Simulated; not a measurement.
Reaction (ligand exchange at a B–C bond): `BC(O)CO` + `CNC` → `BN(C)C` + `OCCO`

Computed with an electronic-structure code on PBE0-D4/def2-TZVP structures; ΔE is electronic, products minus reactants. CCSD(T)/CBS is the MP2 limit (def2-TZVPP, def2-QZVPP) plus CCSD(T) − MP2 in def2-TZVPP, frozen cores. This one scheme is used for every species. DFT in def2-TZVPP. B3LYP here is the variant with VWN-RPA as its local correlation; programs differ in this. One conformer a species, not always the lowest. Close contacts that the SMILES don't draw, and that count in the energies: O···B 1.68 Å in `BC(O)CO`.

```tsv
level	ΔE (kJ/mol)	difference from CCSD(T)/CBS
r2SCAN-D4	-151.6	5.9
PBE0-D4	-152.3	5.2
B3LYP-D4	-162.2	-4.7
B2PLYP	-160.3	-2.8
PBE	-148.0	9.5
r2SCAN	-151.5	6.0
B3LYP	-161.3	-3.8
HF/def2-TZVPP	-175.3	-17.8
MP2/def2-TZVPP	-156.2	1.3
SCS-MP2/def2-TZVPP	-158.8	-1.3
CCSD/def2-TZVPP	-159.7	-2.2
HF/def2-QZVPP	-175.8	-18.3
MP2/def2-QZVPP	-156.5	1.0
SCS-MP2/def2-QZVPP	-159.2	-1.7
HF/CBS(def2)	-175.9	-18.4
CCSD/CBS(def2)	-159.9	-2.4
CCSD(T)/CBS	-157.5	0
```

Largest T1 diagnostic among the species: 0.012.

In def2-TZVPP, CCSD(T) changes the Hartree–Fock value by +18.0 kJ/mol (the triples alone add +2.4 kJ/mol) and MP2 changes it by +19.1 kJ/mol. From PBE to PBE0 (25 % exact exchange), in def2-TZVPP and without D4, ΔE moves by −3.9 kJ/mol.

CCSD(T)/CBS has its own doubt, a few kJ/mol and more with outer-core shells, so smaller differences from it don't rank the levels.

Wall times of runs on species here (10 to 12 atoms): PBE0-D4/def2-TZVPP single point (4 runs), 1.8 to 6 s each; r2SCAN-D4/def2-TZVPP single point (4 runs), 2.9 to 10 s each; PBE0-D4/def2-TZVP relaxation (4 runs), 12 to 36 s each; PBE0-D4/def2-TZVP vibrational analysis (3 runs), 67 s to 5 min each. They ran on 2 to 4 threads of AMD EPYC 7R13 or Arm Neoverse V2 (where recorded). Some hosts were shared with other jobs. The program was a development build.
